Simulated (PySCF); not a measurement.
PySCF input (PW6B95/def2-TZVPD):

```python
from pyscf import gto, scf, dft

mol = gto.M(
    atom='''
    Sr   -0.00000000   -0.00000000   -0.40177766
    F     0.00000000    0.00000000    1.69639455
    ''',
    basis='def2-tzvpd',
    ecp='def2-tzvp',
    charge=0,
    spin=1,
    symmetry='C2v',
    verbose=4,
)

mf = dft.UKS(mol, xc='pw6b95').density_fit(auxbasis='def2-universal-jkfit')
mf.grids.level = 3
mf.conv_tol = 1e-9
mf.max_cycle = 100
mf.max_memory = 1500
mf.kernel()
if not mf.converged:
    mf = mf.newton()
    mf.kernel(mf.make_rdm1())
mf.analyze()
```

From its output:

```
macro= 88  E= -130.756619589738  delta_E= -5.79684e-09  |g|= 7.41184e-05  1 KF 7 JK
macro= 89  E= -130.756619583173  delta_E= 6.56547e-09  |g|= 0.000131462  3 KF 9 JK
macro= 90  E= -130.756619572918  delta_E= 1.02544e-08  |g|= 0.000104591  2 KF 9 JK
macro= 91  E= -130.756608551976  delta_E= 1.10209e-05  |g|= 0.000171971  2 KF 11 JK
macro= 92  E= -130.756618579844  delta_E= -1.00279e-05  |g|= 0.000792576  3 KF 10 JK
macro= 93  E= -130.756619343879  delta_E= -7.64036e-07  |g|= 0.000746548  2 KF 6 JK
macro= 94  E= -130.756619316587  delta_E= 2.72925e-08  |g|= 0.00165992  2 KF 6 JK
macro= 95  E= -130.756615265814  delta_E= 4.05077e-06  |g|= 0.000765324  2 KF 10 JK
macro= 96  E= -130.756619381196  delta_E= -4.11538e-06  |g|= 0.00150274  2 KF 5 JK
macro= 97  E= -130.756619555934  delta_E= -1.74738e-07  |g|= 0.000571659  2 KF 7 JK
macro= 98  E= -130.756619538643  delta_E= 1.7291e-08  |g|= 0.000207803  2 KF 8 JK
macro= 99  E= -130.756619530814  delta_E= 7.82853e-09  |g|= 0.000209519  2 KF 8 JK
Canonicalize SCF orbitals
macro X = 100  E=-130.756619530814  |g|= 0.000209519  total 196 KF 801 JK
SCF not converged.
SCF energy = -130.756619530814 after 100 cycles  <S^2> = 0.75011126  2S+1 = 2.0001113
**** SCF Summaries ****
Total Energy =                        -130.756619530814476
Nuclear Repulsion Energy =              22.698779802635940
One-electron Energy =                 -236.446640109067459
Two-electron Energy =                   82.991240775617030
Two-electron Coulomb Energy =           97.946391313614711
```

Convergence was not reached.
